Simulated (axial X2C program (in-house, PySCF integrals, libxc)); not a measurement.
## Outer orbitals of TsC⁺ at 2.235 Å, PBE0

All values were computed with an in-house relativistic program for diatomic molecules. Spin-free means the one-electron spin-free X2C Hamiltonian; two-component (2c) means X2C with spin–orbit coupling and atomic mean-field two-electron Coulomb and Gaunt terms, so the difference of the two also holds small scalar two-electron terms. Basis: Ts dyall-cv3z [14s16p11d8f1g], C dyall-v3z [7s6p2d1f] (cores contracted in-house); Gaussian nuclei, density fitting, unrestricted open shells. Masses: Ts 294 u (mass number), C 12.000 u.

The distance is close to the 2c PBE0 minimum; the highest filled and lowest empty levels are listed.

Spin-free orbitals, state M_S = 0, Λ = 0 (closed shell) (Löwdin shares):

```csv
symmetry,occupied,ε (eV),atomic character
σα,yes,-33.77,"88% Ts s, 6% C p, 3% C s"
σα,yes,-22.98,"72% C s, 18% Ts p, 4% Ts d"
σα,yes,-15.05,"52% C p, 33% Ts p, 12% C s"
π+α,yes,-14.58,"74% Ts p, 24% C p"
π-α,yes,-14.58,"74% Ts p, 24% C p"
π+α,no,-10.22,"71% C p, 23% Ts p, 4% Ts d"
π-α,no,-10.22,"71% C p, 23% Ts p, 4% Ts d"
σα,no,-7.61,"42% Ts p, 34% C p, 11% Ts d"
σα,no,-3.73,"60% Ts s, 16% C s, 13% Ts d"
```

One partner of each degenerate Kramers or spin pair is listed.

Spinors with spin–orbit coupling (state Ω = 0):

| ω | occupied | ε (eV) | atomic character | λ mixture |
| --- | --- | --- | --- | --- |
| 1/2 | yes | -33.32 | 88% Ts s, 6% C p, 3% C s | 100% σ |
| 1/2 | yes | -22.79 | 49% Ts p, 43% C s, 3% C p | 80% σ, 20% π |
| 1/2 | yes | -19.50 | 56% Ts p, 35% C s, 3% C p | 50% π, 50% σ |
| 1/2 | yes | -13.26 | 57% C p, 34% Ts p, 6% C s | 70% σ, 30% π |
| 3/2 | yes | -12.91 | 51% Ts p, 47% C p | 100% π |
| 1/2 | no | -9.22 | 87% C p, 6% Ts p, 5% Ts d | 90% π, 10% σ |
| 3/2 | no | -8.99 | 48% C p, 46% Ts p, 4% Ts d | 100% π |
| 1/2 | no | -6.88 | 46% Ts p, 31% C p, 10% Ts d | 90% σ, 10% π |
| 1/2 | no | -3.68 | 55% Ts s, 14% C s, 12% Ts d | 93% σ, 7% π |

One partner of each degenerate Kramers or spin pair is listed.

Task: How does the gap between the highest filled and lowest empty level change from the spin-free to the 2c table?

Result: From 4.36 to 3.69 eV at PBE0, a change of -0.67 eV.

Mulliken charges and populations of the two-component result (they depend on the basis, above all on diffuse functions):

Ts 1.08 e (s 13.98 p 33.89 d 40.03 f 28.02), C -0.08 e (s 3.98 p 2.06 d 0.04).

The state is a single determinant with fixed occupations, the lowest that a limited PBE0 search found.

Timing: 3 timed runs behind this (inputs of 2 atoms) needed 5.6 to 66 s of wall time each, on one thread of Arm Neoverse V1. The hosts were shared with other jobs, which can slow a run.
